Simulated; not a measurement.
Reactions of BFH$_{4}$OSSi, SMILES `F[SiH2]OBS`.

Program: an electronic-structure code. Geometries: PBE0-D4/def2-TZVP. ΔE: electronic, gas phase. CCSD(T)/CBS adds triple-zeta CCSD(T) − MP2 to the extrapolated MP2 energy (def2 sets, frozen cores). This one scheme is used for every species. Functionals use def2-TZVPP. B3LYP here is the variant with VWN-RPA as its local correlation; programs differ in this. Each species was taken in one conformer, which may not be the lowest.

```csv
reaction,B3LYP-D4 (kJ/mol),CCSD(T)/CBS(def2) (kJ/mol)
`F[SiH2]OBS` + NH₃ → `NBO[SiH2]F` + H₂S,-50,-49
`F[SiH2]OBS` + `O[SiH2]O` → `O[SiH2]O[SiH2]F` + `OBS`,-18,-20
`F[SiH2]OBS` + H₂ → `BO[SiH2]F` + H₂S,64,60
`F[SiH2]OBS` + `C=C(S)S` → `C=C(S)S[SiH2]F` + `OBS`,47,44
`F[SiH2]OBS` → `OBS` + `F[SiH]`,307,312
`F[SiH2]OBS` + CH₃OH → `CO[SiH2]F` + `OBS`,-4,-5
`F[SiH2]OBS` + CH₄ → `CBO[SiH2]F` + H₂S,78,73
`F[SiH2]OBS` → `OB(F)S[SiH3]`,48,48
`F[SiH2]OBS` + H₂ → `[SiH3]OBS` + H–F,136,133
`F[SiH2]OBS` + CH₃NH₂ → `CNBS` + `O[SiH2]F`,-4,-8
```

Largest T1 diagnostic: 0.015, for `F[SiH]`.

Wall times of runs on species here: CCSD(T)/def2-TZVPP single point (22 runs), 0.1 s to 6.7 min each. They ran on 2 to 4 threads of various AMD EPYC and Arm Neoverse processors (where recorded). Some shared hosts; development build.
